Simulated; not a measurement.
Calculated with an electronic-structure code (gas phase, PBE0-D4/def2-TZVP geometries, no zero-point term in ΔE). CCSD(T)/CBS adds triple-zeta CCSD(T) − MP2 to the extrapolated MP2 energy (def2 sets, frozen cores). For Ga outer-core shells are correlated without core-valence functions, which leaves a few kJ/mol of doubt a bond. Scalar relativity is left out up to krypton. Each species was taken in one conformer, which may not be the lowest.

Reaction (redistribution): `[SiH3][O][GaH][SH]` + `C[Si](F)(F)[SiH3]` → `[F][GaH][O][SiH3]` + `C[Si](F)([SiH3])S`

`[SiH3][O][GaH][SH]`:

```xyz
9

Si    0.407   -1.034   -1.045
O     0.915    0.273   -0.217
Ga    0.323    1.419    1.010
S    -1.720    1.110    1.743
H     1.280   -2.199   -0.746
H    -0.995   -1.398   -0.676
H     0.442   -0.758   -2.506
H     1.272    2.547    1.479
H    -1.923    0.037    0.958
```

`C[Si](F)(F)[SiH3]`:

```xyz
11

C    -0.088   -1.115    1.364
Si    0.462   -0.547   -0.305
F     2.059   -0.514   -0.332
F     0.026   -1.642   -1.385
Si   -0.332    1.543   -1.011
H     0.338   -2.096    1.589
H     0.234   -0.414    2.138
H    -1.177   -1.196    1.407
H     0.107    2.592   -0.052
H     0.190    1.865   -2.365
H    -1.819    1.524   -1.049
```

`[F][GaH][O][SiH3]`:

Cartesian coordinates in Å:
```
F 1.255 2.034 -0.773
Ga 0.275 1.673 0.632
O -0.362 0.029 0.622
Si -0.305 -1.298 -0.338
H 0.022 2.712 1.735
H -1.107 -2.368 0.309
H -0.874 -1.008 -1.681
H 1.095 -1.774 -0.506
```

`C[Si](F)([SiH3])S`:

```xyz
12

C    -1.613    0.772   -0.613
Si   -0.130    0.427    0.449
F    -0.609    0.382    1.984
Si    0.976   -1.588    0.004
S     1.217    2.053    0.147
H    -2.383    0.015   -0.445
H    -2.037    1.750   -0.373
H    -1.342    0.761   -1.670
H     1.300   -1.655   -1.446
H     2.244   -1.636    0.782
H     0.141   -2.765    0.367
H     2.235    1.483    0.813
```

| species | MP2/def2-TZVPP energy (Eh) |
| --- | --- |
| `[SiH3][O][GaH][SH]` | -2688.42618 |
| `C[Si](F)(F)[SiH3]` | -819.30426 |
| `[F][GaH][O][SiH3]` | -2389.86104 |
| `C[Si](F)([SiH3])S` | -1117.83792 |

(1) Work out ΔE.

Largest T1 diagnostic among the species: 0.014.

Answers

(1) ΔE = (-2389.86104) + (-1117.83792) − (-2688.42618) − (-819.30426) = 0.03148 Eh = +82.7 kJ/mol. CCSD(T)/CBS gives +88.8 kJ/mol.

In def2-TZVPP, CCSD(T) changes the Hartree–Fock value by −8.0 kJ/mol (the triples alone add −1.8 kJ/mol) and MP2 changes it by −11.5 kJ/mol. From PBE to PBE0 (25 % exact exchange), in def2-TZVPP and without D4, ΔE moves by +4.6 kJ/mol.

Wall times of runs on species here (8 to 12 atoms): PBE0-D4/def2-TZVPP single point (4 runs), 2.8 to 4.5 s each on 2 to 4 threads; PBE0-D4/def2-TZVP relaxation (4 runs), 18 to 48 s each on 2 to 4 threads, plus one NVIDIA H100 GPU for 2 of the runs; PBE0-D4/def2-TZVP vibrational analysis (3 runs), 32 s to 2.3 min each on 2 to 4 threads, plus one NVIDIA H100 GPU for 2 of the runs; CCSD(T)/def2-TZVPP single point (4 runs), 3.7 s to 3.6 min each on 2 to 4 threads, plus one NVIDIA H100 GPU for 2 of the runs. They ran on various AMD EPYC and Arm Neoverse processors. The hosts and some GPUs were shared, so the times are rough. The program was a development build.
